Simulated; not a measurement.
The gradient vanishes at this geometry of Zn2F2 (point group D∞h).

```xyz
4

Zn     0.0000     0.0000    -1.1632
Zn     0.0000     0.0000     1.1632
F      0.0000     0.0000    -2.9202
F      0.0000     0.0000     2.9202
```
Charge 0, spin multiplicity 1.

Q: Is this stationary point a minimum or a saddle point for frozen-core MP2/def2-TZVP, restricted as run? Give the evidence from the Hessian.

A: Minimum. Vibrational wavenumbers (cm⁻¹): 79, 79, 132, 132, 231, 639, 666. Frozen core orbitals: 12, fewer than the noble-gas cores hold.
